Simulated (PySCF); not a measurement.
B(Cl)(H)(OSiH3) (BClH4OSi), SMILES [SiH3]OBCl. Atoms are numbered in the order given.

```xyz
8

B     -1.0377    -0.7300     0.0000
Cl     0.4523    -1.7083     0.0000
H     -2.0965    -1.3000     0.0000
O     -0.9627     0.6071     0.0000
Si     0.3673     1.6595     0.0000
H     -0.2065     3.0290     0.0000
H      1.1812     1.4356     1.2252
H      1.1812     1.4356    -1.2252
```

The structure is a stationary point at r2SCAN-D4/def2-SVP. One conformer was computed; it need not be the lowest.

Level of theory: r2SCAN/def2-TZVP in PySCF.

ESP charges are fitted to the potential on shells at 1.4 to 2.0 van der Waals radii. Atomic charges (e):

| atom | Löwdin | ESP fit | meta-Löwdin | Mulliken | IAO |
|---|---|---|---|---|---|
| B1 | -0.95 | 0.30 | 0.22 | 0.29 | 0.24 |
| Cl2 | 0.52 | -0.16 | -0.12 | -0.19 | -0.12 |
| H3 | 0.05 | -0.06 | 0.01 | 0.01 | 0.01 |
| O4 | 0.24 | -0.28 | -0.56 | -0.38 | -0.61 |
| Si5 | 0.26 | 0.41 | 0.74 | 0.36 | 0.87 |
| H6 | -0.04 | -0.07 | -0.10 | -0.03 | -0.13 |
| H7 | -0.04 | -0.07 | -0.10 | -0.03 | -0.13 |
| H8 | -0.04 | -0.07 | -0.10 | -0.03 | -0.13 |

Computed Mayer and Wiberg (Löwdin basis) orders of the bonds:
| bond | Mayer | Wiberg |
|---|---|---|
| B1–Cl2 | 1.19 | 2.11 |
| B1–H3 | 0.96 | 0.93 |
| B1–O4 | 1.31 | 2.02 |
| O4–Si5 | 1.02 | 1.33 |
| Si5–H6 | 0.95 | 0.97 |
| Si5–H7 | 0.94 | 0.96 |
| Si5–H8 | 0.94 | 0.96 |
